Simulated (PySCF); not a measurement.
Compound: InMe2(fmdMe), C₅H₁₃InN₂.
Z-matrix (Å and degrees, PBE0-D3(BJ)/def2-SVP geometry), rows numbered from 1:
```
In
C   1  2.1606
H   2  1.0992  1  109.51
H   2  1.1001  1  110.93  3  -120.20
H   2  1.1003  1  110.62  3   119.82
C   1  2.1608  2  132.75  3   174.39
H   6  1.0993  1  109.45  2   175.08
H   6  1.1001  1  111.19  2    54.78
H   6  1.1004  1  110.46  2   -65.25
N   1  2.2638  2  110.63  3    26.89
C  10  1.4297  1  145.71  2    79.16
C  10  1.3147  1   91.51  2  -102.57
N  12  1.3149 10  117.53  1     0.38
C  13  1.4299  1  145.98  2   -77.64
H  11  1.1046 10  111.66  1   -61.02
H  11  1.1057 10  111.87  1   178.70
H  11  1.1047 10  111.68  1    58.47
H  12  1.1096 10  121.24  1  -179.59
H  14  1.1047 13  111.69  1   -59.67
H  14  1.1056 13  111.87  1  -179.94
H  14  1.1047 13  111.67  1    59.80
```

Method: PySCF, PBE0-D3(BJ)/def2-SVP geometry optimisation, gas phase, def2 core potentials past Kr.

Take the most abundant isotopes and a rigid rotor. The values belong to one conformer.

Question: What are A, B and C (MHz)?

Answer: Ia = 355.59, Ib = 480.45, Ic = 574.97 u·Å²; 505379 MHz·u·Å²/I gives A = 1421, B = 1052, C = 879.0 MHz.

Question: Classify the top.

Answer: An asymmetric top. Ray's parameter κ = (2B − A − C)/(A − C) = -0.362; −1 is the prolate and +1 the oblate limit.

Question: Is it planar, by Δ = Ic − Ia − Ib?

Answer: Not planar: Δ = Ic − Ia − Ib = -261.07 u·Å². For a rigid frame Δ = −2 Σ m c², so Σ m c² = 130.54 u·Å² lies off the ab plane: 36.51 from hydrogen and 94.03 from heavier atoms. The atom farthest from that plane is 2.73 Å away.

Question: Give the other two planar moments, Paa and Pbb, and the rms extents of the mass along the axes.

Answer: Paa = Σ m a² = (Ib + Ic − Ia)/2 = 349.92 and Pbb = Σ m b² = (Ia + Ic − Ib)/2 = 225.05 u·Å². With the mass M = 216.01 u, the rms extents √(P/M) along a, b and c are 1.27, 1.02, 0.78 Å.

Question: List the rotational levels J(Ka,Kc) to J = 3 (cm⁻¹).

Answer: Above 0(0,0):
J = 1: 1(0,1) 0.0644, 1(1,1) 0.0767, 1(1,0) 0.0825
J = 2: 2(0,2) 0.1916, 2(1,2) 0.1998, 2(1,1) 0.2171, 2(2,1) 0.2540, 2(2,0) 0.2556
J = 3: 3(0,3) 0.3791, 3(1,3) 0.3834, 3(1,2) 0.4178, 3(2,2) 0.4473, 3(2,1) 0.4546, 3(3,1) 0.5242, 3(3,0) 0.5245
The levels of one J sum to (2J + 1)J(J + 1)(A + B + C)/3.

Question: Which lines would a microwave search look for?

Answer: The dipole components are |μa| = 1.26 D, |μb| = 0.01 D, |μc| = 0.01 D. Intensities carry the squares of the components, which stand as 1.00 : 0.00 : 0.00 (a : b : c). Some lines, for components of 0.1 D or more:

| type | branch | J(Ka,Kc) | MHz | lower level (cm⁻¹) |
| --- | --- | --- | --- | --- |
| a | Q | 2(1,1) ← 2(1,2) | 519 | 0.200 |
| a | Q | 3(1,2) ← 3(1,3) | 1029 | 0.383 |
| a | Q | 5(2,3) ← 5(2,4) | 1096 | 1.022 |
| a | R | 1(0,1) ← 0(0,0) | 1931 | 0.000 |
| a | R | 2(1,2) ← 1(1,1) | 3689 | 0.077 |
| a | R | 2(0,2) ← 1(0,1) | 3814 | 0.064 |
| a | R | 3(1,3) ← 2(1,2) | 5506 | 0.200 |
| a | R | 3(0,3) ← 2(0,2) | 5621 | 0.192 |
| a | R | 3(2,2) ← 2(2,1) | 5793 | 0.254 |
| a | R | 3(2,1) ← 2(2,0) | 5964 | 0.256 |
| a | R | 4(0,4) ← 3(0,3) | 7374 | 0.379 |
| a | R | 4(2,3) ← 3(2,2) | 7685 | 0.447 |
| a | R | 4(3,2) ← 3(3,1) | 7799 | 0.524 |
| a | R | 4(2,2) ← 3(2,1) | 8033 | 0.455 |
| a | R | 5(1,5) ← 4(1,4) | 9081 | 0.627 |
| a | R | 5(2,4) ← 4(2,3) | 9548 | 0.704 |
| a | R | 5(4,1) ← 4(4,0) | 9770 | 0.889 |
| a | R | 5(2,3) ← 4(2,2) | 10077 | 0.723 |

Atoms past krypton carry def2 core potentials. Whether it is a minimum is left open (no frequencies). No vibrational averaging or centrifugal distortion is included, and the geometry carries the error of its method. A rigid rotor knows nothing of internal rotation, which can split or shift real lines. Quadrupole hyperfine structure (14N) is left out.

Cost: the PBE0-D3(BJ)/def2-SVP geometry optimisation behind this (21 atoms in its input) took 8 min (wall time) on one thread of AMD EPYC, with a peak memory of 0.85 GiB. The host was shared with other jobs.
